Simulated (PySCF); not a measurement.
C3H9Ge, charge +1, singlet, at a GFN2-xTB geometry (a state made from the parent by changing its charge), with bond 7-1 at 2.2 times its length; HF/STO-3G run with PySCF.

Input for PySCF:
```python
from pyscf import gto, scf

mol = gto.M(
    atom='''
C     2.24179960    0.95467985   -0.30867039
C     1.59912706   -0.22662882    0.25093381
C     0.60594374   -0.20521044    1.20547533
Ge   -1.02886502   -0.15190208   -0.23707568
H     3.30600160    0.91695911   -0.05305008
H     1.82214256    1.88668458    0.06494793
H     2.19816913    0.89921165   -2.71342826
H     1.93871457   -1.18624272   -0.12979799
H     0.38988272   -1.11917883    1.75162660
H     0.44296562    0.71536734    1.76117375
H    -0.86239139   -1.33011980   -1.14172615
H    -0.87414516    1.17737129   -0.90595940
H    -2.14267976   -0.26648479    0.75451655
''',
    basis='sto-3g',
    charge=1,
    verbose=4,
)

mf = scf.RHF(mol)
mf.kernel()
mo_i, mo_e, stable_i, stable_e = mf.stability(internal=True, external=True, return_status=True, nroots=6, tol=1e-6)
print('internally stable:', stable_i, ' externally stable:', stable_e)
if not stable_e:
    umf = mf.to_uhf() if not hasattr(mf, 'xc') else mf.to_uks()
    umf.scf_summary = {}
    umf.kernel(umf.make_rdm1(mo_e, umf.mo_occ))
mf.analyze()
```

What the program printed (banner, timings and long lists left out):

```
PySCF version 2.14.0

[INPUT] verbose = 4
[INPUT] num. atoms = 13
[INPUT] num. electrons = 58
[INPUT] charge = 1
[INPUT] spin (= nelec alpha-beta = 2S) = 0
[INPUT] symmetry False subgroup None
[INPUT] Mole.unit = angstrom
[INPUT] Symbol           X                Y                Z      unit          X                Y                Z       unit  Magmom
[INPUT]  1 C      2.241799600000   0.954679850000  -0.308670390000 AA    4.236387270160   1.804083453141  -0.583302499863 Bohr   0.0
[INPUT]  2 C      1.599127060000  -0.226628820000   0.250933810000 AA    3.021912181781  -0.428266401733   0.474196176294 Bohr   0.0
[INPUT]  3 C      0.605943740000  -0.205210440000   1.205475330000 AA    1.145067715495  -0.387791529501   2.278018223620 Bohr   0.0
[INPUT]  4 Ge    -1.028865020000  -0.151902080000  -0.237075680000 AA   -1.944273106945  -0.287053328952  -0.448008105995 Bohr   0.0
[INPUT]  5 H      3.306001600000   0.916959110000  -0.053050080000 AA    6.247437591374   1.732801585325  -0.100250122086 Bohr   0.0
[INPUT]  6 H      1.822142560000   1.886684580000   0.064947930000 AA    3.443350398314   3.565317139640   0.122733800057 Bohr   0.0
[INPUT]  7 H      2.198169130000   0.899211650000  -2.713428260000 AA    4.153937631173   1.699263746518  -5.127636270055 Bohr   0.0
[INPUT]  8 H      1.938714570000  -1.186242720000  -0.129797990000 AA    3.663639571004  -2.241673858059  -0.245282652619 Bohr   0.0
[INPUT]  9 H      0.389882720000  -1.119178830000   1.751626600000 AA    0.736771561500  -2.114941473111   3.310094546503 Bohr   0.0
[INPUT] 10 H      0.442965620000   0.715367340000   1.761173750000 AA    0.837083704398   1.351848351059   3.328136045273 Bohr   0.0
[INPUT] 11 H     -0.862391390000  -1.330119800000  -1.141726150000 AA   -1.629683539283  -2.513562134861  -2.157549732754 Bohr   0.0
[INPUT] 12 H     -0.874145160000   1.177371290000  -0.905959400000 AA   -1.651894945514   2.224909285026  -1.712015145975 Bohr   0.0
[INPUT] 13 H     -2.142679760000  -0.266484790000   0.754516550000 AA   -4.049077919049  -0.503583269462   1.425829635952 Bohr   0.0

nuclear repulsion = 258.794190516668
number of shells = 26
number of NR pGTOs = 126
number of NR cGTOs = 42
basis = sto-3g
ecp = {}

******** <class 'pyscf.scf.hf.RHF'> ********
method = RHF
initial guess = minao
damping factor = 0
level_shift factor = 0
DIIS = <class 'pyscf.scf.diis.CDIIS'>
diis_start_cycle = 1
diis_space = 8
diis_damp = 0
SCF conv_tol = 1e-09
SCF conv_tol_grad = None
SCF max_cycles = 50
direct_scf = True
direct_scf_tol = 1e-13
Set gradient conv threshold to 3.16228e-05
Initial guess from minao.
init E= -2166.46900799012
cycle= 1 E= -2168.59920598814  delta_E= -2.13  |g|= 0.465  |ddm|= 4.01
cycle= 2 E= -2168.69037223116  delta_E= -0.0912  |g|= 0.118  |ddm|= 0.907
cycle= 3 E= -2168.69620482609  delta_E= -0.00583  |g|= 0.055  |ddm|= 0.273
cycle= 4 E= -2168.69769962718  delta_E= -0.00149  |g|= 0.0206  |ddm|= 0.116
cycle= 5 E= -2168.69795508916  delta_E= -0.000255  |g|= 0.00567  |ddm|= 0.0452
cycle= 6 E= -2168.69798992081  delta_E= -3.48e-05  |g|= 0.00233  |ddm|= 0.0169
cycle= 7 E= -2168.6979966217  delta_E= -6.7e-06  |g|= 0.000395  |ddm|= 0.0105
cycle= 8 E= -2168.69799677573  delta_E= -1.54e-07  |g|= 7.86e-05  |ddm|= 0.00138
cycle= 9 E= -2168.6979967821  delta_E= -6.37e-09  |g|= 2.29e-05  |ddm|= 0.000263
cycle= 10 E= -2168.69799678245  delta_E= -3.52e-10  |g|= 8.56e-06  |ddm|= 4.37e-05
Extra cycle  E= -2168.6979967825  delta_E= -5.14e-11  |g|= 4.43e-06  |ddm|= 1.59e-05
converged SCF energy = -2168.6979967825
rhf_internal: lowest eigs of H = [0.8778675  1.14039653 1.19657844 1.27386461 1.29130042 1.31438325]
<class 'pyscf.scf.hf.RHF'> wavefunction is stable in the internal stability analysis
rhf_real2complex: lowest eigs of H = [0.09294856 0.20564166 0.27294777 0.28141435 0.29676327 0.31551362]
<class 'pyscf.scf.hf.RHF'> wavefunction is stable in the real -> complex stability analysis
rhf_external: lowest eigs of H = [-0.32844314  0.09808815  0.13064715  0.235982    0.25665227  0.26666489]
<class 'pyscf.scf.hf.RHF'> wavefunction has an RHF/RKS -> UHF/UKS instability
internally stable: True  externally stable: False

******** <class 'pyscf.scf.uhf.UHF'> ********
method = UHF
initial guess = minao
damping factor = 0
level_shift factor = 0
DIIS = <class 'pyscf.scf.diis.CDIIS'>
diis_start_cycle = 1
diis_space = 8
diis_damp = 0
SCF conv_tol = 1e-09
SCF conv_tol_grad = None
SCF max_cycles = 50
direct_scf = True
direct_scf_tol = 1e-13
number electrons alpha = 29  beta = 29
Set gradient conv threshold to 3.16228e-05
init E= -2168.61623040786
cycle= 1 E= -2168.80577168394  delta_E= -0.19  |g|= 0.124  |ddm|= 0.754
cycle= 2 E= -2168.82545566334  delta_E= -0.0197  |g|= 0.0368  |ddm|= 0.224
cycle= 3 E= -2168.82782467382  delta_E= -0.00237  |g|= 0.0146  |ddm|= 0.0808
cycle= 4 E= -2168.82821741855  delta_E= -0.000393  |g|= 0.00681  |ddm|= 0.0358
cycle= 5 E= -2168.8283355209  delta_E= -0.000118  |g|= 0.00434  |ddm|= 0.0191
cycle= 6 E= -2168.82840833788  delta_E= -7.28e-05  |g|= 0.00246  |ddm|= 0.0189
cycle= 7 E= -2168.82844358145  delta_E= -3.52e-05  |g|= 0.00165  |ddm|= 0.014
cycle= 8 E= -2168.82846454096  delta_E= -2.1e-05  |g|= 0.000708  |ddm|= 0.015
cycle= 9 E= -2168.82846825023  delta_E= -3.71e-06  |g|= 0.000269  |ddm|= 0.00698
cycle= 10 E= -2168.82846859084  delta_E= -3.41e-07  |g|= 8.37e-05  |ddm|= 0.00209
cycle= 11 E= -2168.82846861171  delta_E= -2.09e-08  |g|= 2.41e-05  |ddm|= 0.000453
cycle= 12 E= -2168.82846861297  delta_E= -1.26e-09  |g|= 7.5e-06  |ddm|= 9.41e-05
cycle= 13 E= -2168.82846861311  delta_E= -1.34e-10  |g|= 1.95e-06  |ddm|= 2.9e-05
Extra cycle  E= -2168.82846861312  delta_E= -9.09e-12  |g|= 1.1e-06  |ddm|= 3.69e-06
converged SCF energy = -2168.82846861312  <S^2> = 0.98871685  2S+1 = 2.2259531
**** SCF Summaries ****
Total Energy =                       -2168.697996782499558
Nuclear Repulsion Energy =             258.794190516668436
One-electron Energy =                -3540.209373251784655
Two-electron Energy =                 1112.717185952616319
Two-electron Coulomb Energy =         1209.609736872849908
DFT Exchange-Correlation Energy =      -96.892550920233589
**** MO energy ****
MO #1   energy= -400.793857620501  occ= 2
MO #2   energy= -50.6366054015005  occ= 2
MO #3   energy= -45.7014286073534  occ= 2
MO #4   energy= -45.6998425401935  occ= 2
MO #5   energy= -45.6998046292583  occ= 2
MO #6   energy= -11.3568575673796  occ= 2
MO #7   energy= -11.2641966815456  occ= 2
MO #8   energy= -11.2452915715521  occ= 2
MO #9   energy= -6.71701203191589  occ= 2
MO #10  energy= -4.75988493952293  occ= 2
MO #11  energy= -4.75670804630017  occ= 2
MO #12  energy= -4.7565361907762   occ= 2
MO #13  energy= -1.27690372704881  occ= 2
MO #14  energy= -1.10188817729352  occ= 2
MO #15  energy= -0.955079323547349 occ= 2
MO #16  energy= -0.901467242124108 occ= 2
MO #17  energy= -0.89884683244667  occ= 2
MO #18  energy= -0.897761103766714 occ= 2
MO #19  energy= -0.895213890749966 occ= 2
MO #20  energy= -0.894765194920818 occ= 2
MO #21  energy= -0.857697330492265 occ= 2
MO #22  energy= -0.830032170783864 occ= 2
MO #23  energy= -0.776913664994307 occ= 2
MO #24  energy= -0.707828337504007 occ= 2
MO #25  energy= -0.690645135349888 occ= 2
MO #26  energy= -0.628714606097495 occ= 2
MO #27  energy= -0.62757454854763  occ= 2
MO #28  energy= -0.611402972298893 occ= 2
MO #29  energy= -0.446731081440723 occ= 2
MO #30  energy= -0.140407794010064 occ= 0
MO #31  energy= 0.00753993252879792 occ= 0
MO #32  energy= 0.158535201729701  occ= 0
MO #33  energy= 0.282900490959881  occ= 0
MO #34  energy= 0.34689864375515   occ= 0
MO #35  energy= 0.374609121050973  occ= 0
MO #36  energy= 0.38924948411752   occ= 0
MO #37  energy= 0.468058488178973  occ= 0
 ** Mulliken pop on meta-lowdin orthogonal AOs  **
 ** Mulliken pop  **
 ** Mulliken atomic charges  **
charge of    0C =     -0.08002
charge of    1C =      0.17281
charge of    2C =     -0.14733
charge of    3Ge =      0.61646
charge of    4H =      0.08926
charge of    5H =      0.06237
charge of    6H =      0.18721
charge of    7H =      0.09499
charge of    8H =      0.09303
charge of    9H =      0.08888
charge of   10H =     -0.06329
charge of   11H =     -0.06634
charge of   12H =     -0.04804

WARN: System has nonzero charge 1; the dipole moment is origin-dependent.
Location of origin: [0. 0. 0.]

Dipole moment(X, Y, Z, Debye):  3.46910,  0.15724, -1.42660
```
